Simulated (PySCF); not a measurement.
C₂H₂Cl₂, SMILES Cl/C=C/Cl (connectivity only; charge and spin as stated), charge +1, multiplicity 2.

Geometry optimised at r2SCAN-D4/def2-SVP. The multiplicity is an assumed one; other spin states were not compared.

Calculation: TDA-PBE/def2-SVPD (PySCF 2.14.0).

Vertical excitations. 

Computed lowest excited states:
| state | energy (eV) | λ (nm) | f | main pairs |
|---|---|---|---|---|
| root 1 | 1.78 | 696 | 0.000 | β HOMO→LUMO 100 % |
| root 2 | 2.04 | 607 | 0.000 | β HOMO−1→LUMO 100 % |
| root 3 | 3.55 | 349 | 0.064 | α HOMO→LUMO 22 %, β HOMO−2→LUMO 75 % |
| root 4 | 4.53 | 274 | 0.000 | α HOMO−3→LUMO 9 %, β HOMO−3→LUMO 88 % |
| root 5 | 4.72 | 263 | 0.000 | β HOMO−4→LUMO 99 % |
| root 6 | 5.03 | 246 | 0.445 | α HOMO→LUMO 70 %, β HOMO−2→LUMO 19 % |
| root 7 | 5.09 | 243 | 0.000 | α HOMO−1→LUMO 98 % |
| root 8 | 5.36 | 231 | 0.000 | α HOMO−2→LUMO 97 % |
| root 9 | 5.76 | 215 | 0.000 | β HOMO→LUMO+1 98 % |
| root 10 | 6.04 | 205 | 0.000 | β HOMO−1→LUMO+1 97 % |
Unrestricted roots are not spin-pure.
